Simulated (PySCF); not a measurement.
Gas-phase reaction: 2 ZnF2 + C4H6 (cyclic) ⇌ Zn + 2 CH2CF2 + ZnH2

Method: PySCF energies plus ideal-gas RRHO corrections (1 bar). † marks an energy on the PBE0/def2-TZVP geometry and frequencies. CCSD(T) freezes the core. All species are closed-shell singlets. Zn: all electrons, no relativistic terms. ZnH2: computed as isolated molecules; such fragments, hydroxides, amides, oligomers or adducts are transient or little studied in the gas. CCSD(T) isn't extrapolated to the basis-set limit.

LDA/def2-TZVP† gives ΔH°(298 K) = 348 kJ.

What do BLYP/def2-TZVP†, CCSD(T)/def2-TZVPP†, PBE0/def2-SVP† give?

BLYP/def2-TZVP†: 327 kJ; CCSD(T)/def2-TZVPP†: 402 kJ; PBE0/def2-SVP†: 334 kJ. For scale, ΔH°(298 K) is 348 kJ at this level, 377 kJ at ωB97M-V/def2-TZVP†, and runs from 305 to 486 kJ over the 19 levels computed.
